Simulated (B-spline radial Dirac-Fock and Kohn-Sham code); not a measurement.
**Auger parameter of rutherfordium: the K level and its strongest K-LL line**

Model: relaxed Dirac-Fock hole states (ΔSCF) with Breit and QED corrections and a finite nucleus. Program: a radial finite-basis atomic code. The modified Auger parameter α′ is the binding energy plus the kinetic energy of the Auger electron; it does not depend on the energy zero. For free ions it tends to fall with charge, since less charge screens the final holes.

| species | configuration | binding 1s (eV) | Auger line | kinetic (eV) | α′ (eV) |
| --- | --- | --- | --- | --- | --- |
| Rf | [Rn] 5f14 6d2 7s2 | 156804.3 | L1L2 J=1 | 95433.9 | 252238.2 |
| Rf | [Rn] 5f14 6d3 7s1 | 156803.0 | L1L2 J=1 | 95436.1 | 252239.1 |
| Rf⁺ | [Rn] 5f14 6d1 7s2 | 156814.0 | L1L2 J=1 | 95422.2 | 252236.2 |
| Rf²⁺ | [Rn] 5f14 7s2 | 156825.2 | L1L2 J=1 | 95409.3 | 252234.5 |
| Rf³⁺ | [Rn] 5f14 7s1 | 156835.3 | L1L2 J=1 | 95398.4 | 252233.7 |
| Rf⁴⁺ | [Rn] 5f14 | 156846.1 | L1L2 J=1 | 95386.9 | 252233.0 |
| Rf⁵⁺ | [Rn] 5f13 | 156867.7 | L1L2 J=1 | 95362.7 | 252230.5 |
| Rf⁶⁺ | [Rn] 5f12 | 156890.7 | L1L2 J=1 | 95337.2 | 252227.9 |
| Rf⁷⁺ | [Rn] 5f11 | 156914.9 | L1L2 J=1 | 95310.5 | 252225.4 |

Values without a named source are computed, but for edge energies of neutral atoms, which are taken from tables.

Cost: 4 of the runs behind this needed 40 to 79 s of wall time each, on one thread of various Arm Neoverse and Intel Xeon processors. The hosts were shared with other jobs.
